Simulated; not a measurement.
Ionisation ladder of astatine, from At I to At IV. Each ion is in the ground configuration listed by NIST, and IE = E(next ion) - E(this ion). Calculated with a radial shooting solver on a logarithmic mesh with Libxc functionals: Dirac Kohn-Sham, PBE, spin-unpolarised, spherical densities, finite nucleus; open shells are shared between the two j in proportion to 2j + 1; Fermi nuclear charge, rms radius 5.5391 fm.

| species | configuration | E (hartree) | IE, Delta-SCF (eV) | <r> HOMO (bohr) | IE, NIST (eV) | kind | error (eV) |
|---|---|---|---|---|---|---|---|
| At I | [Hg] 6p5 | -22919.5315 | 10.700 | 2.76 | 9.318 | exp. | +1.383 |
| At II | [Hg] 6p4 | -22919.1382 | 18.938 | 2.57 | 17.88 | semi-emp. | +1.058 |
| At III | [Hg] 6p3 | -22918.4423 | 27.897 | 2.43 | 26.58 | semi-emp. | +1.317 |
| At IV | [Hg] 6p2 | -22917.4171 | 37.428 | 2.32 | 39.650 | semi-emp. | -2.222 |

Reference values: NIST Atomic Spectra Database (exp. = measured, semi-emp. = semi-empirical, theory = theoretical value adopted there). The ionisation energy per charge of the ion left behind rises most, in proportion, at At IV ([Hg] 6p2), from 9.299 to 9.357 eV. Against the entries that are not theoretical the mean signed error is +5.0 % and the largest +14.8 %. Spin polarisation and multiplet splitting are left out, so open shells lie too high by an amount that depends on their filling. Sharing an open shell by 2j + 1 raises it above the true ground level by a part of the spin-orbit splitting, which enters the differences from NIST.

Beside tabulated values, note that spin-unpolarised runs miss the spin-polarisation part of the exchange energy of open shells.

Time and hardware: 5 timed runs behind this took 0.18 to 3.9 s of wall time each (median 0.2 s), on one thread (processor not recorded).
